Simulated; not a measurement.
CH2Cl, sextet, at a GFN2-xTB geometry of the parent state (a higher spin typed on purpose: CH2Cl is a radical with a doublet ground state, so this is an excited state).

The program was given this input:
Input:
```yaml
crystal:
  periodic: [false, false, false]
  atoms:
    - {symbol: C, position_ang: [-1.09862696, 0.00303740, -0.02301348]}
    - {symbol: Cl, position_ang: [0.57686873, -0.00159488, 0.01208396]}
    - {symbol: H, position_ang: [-1.60478493, 0.94530203, -0.03926969]}
    - {symbol: H, position_ang: [-1.61022182, -0.93641342, -0.02807665]}
basis:
  gaussian:
    orbitals: def2-SV_P_.json
magnetization: {spin_polarized: true, initial_magnetization: 5}
correlation: {method: mp2}
```
The basis file holds def2-SV(P) in the JSON format of the Basis Set Exchange.

Question: What number of basis functions does MP2/def2-SV(P) give?

Answer: 36

Question: What is the computed MP2 correlation energy (MP2/def2-SV(P))?

Answer: -0.2077 Eh

Question: Estimate the SCF-reference <S^2> that MP2/def2-SV(P) returns for this input.

Answer: 8.766

Question: What total energy does MP2/def2-SV(P) give?

Answer: -497.7812 Eh
